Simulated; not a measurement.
Reactions of C$_{2}$H$_{5}$Al (`C=[CH][AlH2]`).

Calculated with an electronic-structure code (gas phase, PBE0-D4/def2-TZVP geometries, no zero-point term in ΔE). CCSD(T)/CBS is the MP2 limit (def2-TZVPP, def2-QZVPP) plus CCSD(T) − MP2 in def2-TZVPP, frozen cores. This one scheme is used for every species. DFT in def2-TZVPP. One conformer a species, not always the lowest. Close contacts that the SMILES don't draw, and that count in the energies: S···Al 2.50 Å in `[AlH2][O]CS[SiH3]`.

| reaction | r2SCAN-D4 (kJ/mol) | CCSD/CBS(def2) (kJ/mol) | B2PLYP (kJ/mol) |
| --- | --- | --- | --- |
| `C=[CH][AlH2]` + `OCS[SiH3]` → `[AlH2][O]CS[SiH3]` + ethylene | -160 | -151 | -149 |
| `C=[CH][AlH2]` + `NCS` → `NC[S][AlH2]` + ethylene | -113 | -109 | -108 |
| `C=[CH][AlH2]` + `CCNC(C)(C)C` → `C=CN(CC)C(C)(C)C` + `[AlH3]` | 31 | 45 | 42 |
| `C=[CH][AlH2]` + `CCCS` → `CCC[S][AlH2]` + ethylene | -112 | -109 | -107 |
| `C=[CH][AlH2]` + `[OH][AlH2]` → `[AlH2][O][AlH2]` + ethylene | -156 | -158 | -160 |
| `C=[CH][AlH2]` + `CC(C)C` → `C=CC(C)(C)C` + `[AlH3]` | 38 | 36 | 42 |
| `C=[CH][AlH2]` + CH₃NH₂ → `C[NH][AlH2]` + ethylene | -93 | -92 | -94 |

Give the CCSD(T)/CBS values in the same order. (An estimate is asked.)

The program gave: -154, -110, 40, -110, -156, 33, -92 kJ/mol.

Largest T1 diagnostic: 0.013, for `[AlH2][O][AlH2]`.

Wall times of runs on species here (4 to 26 atoms): PBE0-D4/def2-TZVPP single point (17 runs), 0.35 to 11 s each on 2 to 4 threads, plus one NVIDIA H100 GPU for 3 of the runs; PBE0-D4/def2-TZVP vibrational analysis (11 runs), 6 s to 3.1 min each on 2 to 4 threads. They ran on various AMD EPYC, Arm Neoverse and Intel Xeon processors (where recorded). Some hosts and some GPUs were shared, and the program was a development build.
